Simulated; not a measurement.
`O[Si](O)(F)[SiH2]F`. The species carries charge 0 and has multiplicity 1.

```xyz
10

O     1.8876   -0.3102    0.3548
Si    0.5574    0.3406   -0.3349
O     0.4750    1.9040    0.0954
F     0.7174    0.1824   -1.9187
Si   -1.4672   -0.6390    0.3166
F    -1.3773   -2.2157    0.0104
H     2.2456   -1.1192   -0.0145
H     1.2832    2.4181    0.1516
H    -2.6243   -0.0901   -0.4342
H    -1.6973   -0.4710    1.7736
```

Problem. What are the harmonic wavenumbers in cm⁻¹ at PBE0-D4/def2-TZVP (finite differences of forces, unscaled)? (An estimate is asked.)

Solution. The calculation gave: 40, 93, 137, 178, 211, 234, 300, 327, 345, 487, 515, 727, 767, 805, 843, 849, 904, 934, 951, 993, 2228, 2238, 3905, 3922.

Problem. Is this a minimum?

Solution. Yes, all 24 modes are real.

Problem. Give the ideal-gas thermochemistry at 298.15 K and 1 bar (rigid rotor, harmonic oscillator; point group C1, symmetry number 1).

Solution. Zero-point energy 137.2 kJ/mol; H(298) − E = 163.2 kJ/mol; entropy 391.0 J/(mol·K), of which translation 169.6, rotation 118.4, vibration 103.0; G(298) − E = 46.6 kJ/mol. Modes under 100 cm⁻¹ are hindered rotations or soft bends, so the harmonic entropy is rough.

Problem. And at 400, 500, 600, 800 and 1000 K?

Solution. 
```csv
T (K),H − E (kJ/mol),S (J/mol/K),G − E (kJ/mol)
400,177.8,433.0,4.6
500,193.8,468.7,-40.6
600,210.9,499.9,-89.0
800,247.6,552.6,-194.5
1000,286.5,596.0,-309.5
```

Wall-clock times of runs on this molecule (10 atoms): PBE0-D4/def2-TZVP relaxation, 72 s; PBE0-D4/def2-TZVP vibrational analysis, 4.1 min. They ran on 4 threads of AMD EPYC 7R43. The hosts were shared, and the program was a development build.
